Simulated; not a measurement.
Effect of the nuclear size on neutral oganesson, [Rn] 5f14 6d10 7s2 7p6. All-electron calculation, Dirac Kohn-Sham, relativistic LDA (MacDonald-Vosko exchange, VWN5 correlation), spin-unpolarised, spherical densities, finite nucleus; Fermi nuclear charge, rms radius 6.14 fm. Program: a radial shooting solver on a logarithmic mesh with Libxc functionals. The rms radius is varied about that value; shifts are against it.

\begin{tabular}{lrrrrrrrrr}
rms radius (fm) & total energy shift (eV) & density at nucleus (e/bohr^3) & 1s1/2 shift (meV) & 2s1/2 shift (meV) & 6s1/2 shift (meV) & 6p1/2 shift (meV) & 7s1/2 shift (meV) & 7p1/2 shift (meV) & 7p3/2 shift (meV) \\ \hline
5.4358 & -1060 & 6.77e+07 & -360000 & -82700 & -483 & -90.8 & -84.0 & -10.8 & 3.24 \\
5.6873 & -675 & 6.45e+07 & -230000 & -52800 & -309 & -58.1 & -53.7 & -6.92 & 2.08 \\
6.1352 & 0 & 5.947e+07 & 0.000 & 0.000 & 0.000 & 0.000 & 0.000 & 0.000 & 0.000 \\
6.7242 & 884 & 5.391e+07 & 301000 & 69000 & 403 & 76.4 & 70.0 & 9.10 & -2.73 \\
6.9757 & 1260 & 5.183e+07 & 430000 & 98300 & 574 & 109 & 99.7 & 13.0 & -3.89 \\
\end{tabular}

Slopes of the eigenvalues against <r^2> in GHz/fm^2, as finite differences over the two radii next to the reference (eigenvalue slopes, not the field-shift constants of lines): 1s1/2 9990000, 2s1/2 2290000, 6s1/2 13400, 6p1/2 2530, 7s1/2 2320, 7p1/2 301, 7p3/2 -90.2.

Run times: 5 timed runs behind this needed 0.18 to 0.19 s of wall time each (median 0.19 s), on one thread (processor not recorded).
